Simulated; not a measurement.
PBE against PBE0 for [ZnI2]+. Each level is taken at its own relaxed geometries (where no basis is named, def2-TZVP with def2 ECPs; DFT functionals carry a dispersion term only where D3 is named).

The structure compared is the lowest at PBE0 among those that both levels reach and that pass the checks made (modes over 15 cm⁻¹, clear bonding, no singlet with degenerate open orbitals and, where defined, T1 under 0.022 for singlets or 0.03 for open shells and <S²> within 0.1 of the pure value). Its geometry at PBE:

```xyz
3

Zn    -0.0006    -0.0002    -0.0002
I     -0.2375     1.9054    -1.5322
I      0.2382    -1.9051     1.5324
```
Charge +1, spin multiplicity 2.

```csv
quantity,PBE,r2SCAN,B3LYP (VWN5),PBE0
mean I–Zn bond of the doublet (Å),2.457,2.433,2.464,?
highest mode of the doublet (cm⁻¹),294,298,278,?
harmonic zero-point energy of the doublet (kcal/mol),0.78,0.79,0.75,?
```

Estimate the withheld PBE0 values from the levels shown.


- mean I–Zn bond of the doublet (Å), PBE0: 2.442
- highest mode of the doublet (cm⁻¹), PBE0: 279
- harmonic zero-point energy of the doublet (kcal/mol), PBE0: 0.76

PBE − PBE0: mean I–Zn bond of the doublet (Å) +0.015; highest mode of the doublet (cm⁻¹) +14; harmonic zero-point energy of the doublet (kcal/mol) +0.02.

From some starts the two end differently, for example:
- multiplicity 4: PBE gives formed I–I, centre bent, 66°, with the ligands I···I only 3.14 Å apart (bonds: 1 I–I, 2 I–Zn) (C2v minimum); PBE0 gives lost Zn–I; formed I–I (bonds: 1 I–I, 1 I–Zn) (Cs minimum, +47.2 kcal/mol above the structure compared).

Open shells are unrestricted. Only some starts were tried; other isomers or loose complexes may lie lower. Modes are matched by rank, not by symmetry. The multiplicity alone is fixed; the levels may sit in different spatial states. 

PBE0 is itself an approximate functional, so these are differences between two approximations. Differences are taken before rounding.
Like structures have the same bonds, angles within 12° and torsions within 30°; open shells and d-metal species must also agree within 0.045 Å and 12 % in the top mode, and such a diatomic may not be both longer by over 0.015 Å and stiffer by over 3 % at one level, to screen out the grossest mismatches of electronic state.
Spin–orbit coupling is left out, which matters for heavy atoms.
Bonds are judged by distance (1.2 times the sum of covalent radii, 1.32 for bridging hydrogen, 1.5 where pieces are held stiffly; atoms across a flat four-ring of two O, N, S or halogen bridges, and doubly bridged s-block atoms, are not joined).
